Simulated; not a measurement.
The mendelevium ion Md13+, configuration [Hg] 5f6 6p2 (the NIST ground configuration).

All-electron calculation, scalar-relativistic Kohn-Sham, Slater X-alpha with alpha = 0.871, spin-polarised, spherical densities, point nucleus; open shells are filled with parallel spins first (spin-orbit coupling, left out, can overturn this in heavy ions). Program: a radial shooting solver on a logarithmic mesh with Libxc functionals.

Energy parts (hartree):
| part | energy |
|---|---|
| total | -35740.1698 |
| kinetic | 44205.5961 |
| electron-nucleus | -91572.9200 |
| Hartree | 12315.5000 |
| exchange | -688.3459 |

Orbitals (lengths in bohr, moments of r in powers of bohr; r(max) is where P^2 peaks):
| orbital | occ. | eigenvalue (hartree) | r(max) | <r^2> | <r> |
|---|---|---|---|---|---|
| 1s up | 1 | -5410.347 | 0.006738 | 0.0001973 | 0.01176 |
| 1s down | 1 | -5410.338 | 0.006738 | 0.0001973 | 0.01176 |
| 2s up | 1 | -1059.483 | 0.04138 | 0.002909 | 0.04932 |
| 2s down | 1 | -1059.474 | 0.04138 | 0.002909 | 0.04932 |
| 2p up | 3 | -847.5952 | 0.03654 | 0.002765 | 0.04743 |
| 2p down | 3 | -847.5845 | 0.03654 | 0.002765 | 0.04743 |
| 3s up | 1 | -282.8354 | 0.1180 | 0.01869 | 0.1276 |
| 3s down | 1 | -282.7657 | 0.1180 | 0.01868 | 0.1276 |
| 3p up | 3 | -225.2772 | 0.1234 | 0.02095 | 0.1343 |
| 3p down | 3 | -225.2036 | 0.1234 | 0.02095 | 0.1343 |
| 3d up | 5 | -182.9833 | 0.1014 | 0.01760 | 0.1228 |
| 3d down | 5 | -182.9223 | 0.1013 | 0.01759 | 0.1228 |
| 4s up | 1 | -82.90121 | 0.2614 | 0.08434 | 0.2734 |
| 4s down | 1 | -82.84639 | 0.2615 | 0.08433 | 0.2734 |
| 4p up | 3 | -64.14892 | 0.2845 | 0.1015 | 0.2990 |
| 4p down | 3 | -64.09588 | 0.2845 | 0.1014 | 0.2990 |
| 4d up | 5 | -47.99821 | 0.2866 | 0.1093 | 0.3085 |
| 4d down | 5 | -47.93949 | 0.2866 | 0.1092 | 0.3083 |
| 4f up | 7 | -31.79385 | 0.2439 | 0.1022 | 0.2969 |
| 4f down | 7 | -31.71690 | 0.2440 | 0.1019 | 0.2967 |
| 5s up | 1 | -26.31606 | 0.5290 | 0.3371 | 0.5494 |
| 5s down | 1 | -26.09308 | 0.5278 | 0.3350 | 0.5477 |
| 5p up | 3 | -20.19005 | 0.5926 | 0.4315 | 0.6207 |
| 5p down | 3 | -19.92262 | 0.5910 | 0.4283 | 0.6183 |
| 5d up | 5 | -14.47403 | 0.6542 | 0.5529 | 0.7000 |
| 5d down | 5 | -14.17202 | 0.6516 | 0.5476 | 0.6965 |
| 5f up | 6 | -8.98887 | 0.7440 | 0.8002 | 0.8363 |
| 5f down | 0 | -8.65326 | 0.7386 | 0.7934 | 0.8319 |
| 6s up | 1 | -10.50333 | 1.039 | 1.269 | 1.071 |
| 6s down | 1 | -10.14533 | 1.037 | 1.274 | 1.072 |
| 6p up | 2 | -8.53038 | 1.190 | 1.659 | 1.224 |
| 6p down | 0 | -8.19049 | 1.191 | 1.685 | 1.233 |

The highest occupied level is 6p up at -232.12 eV. The configuration is held as typed, so some empty levels lie below it. Spin moment in Bohr magnetons: 8.

Time and hardware: the run behind this took 0.55 s of wall time on one thread (processor not recorded).
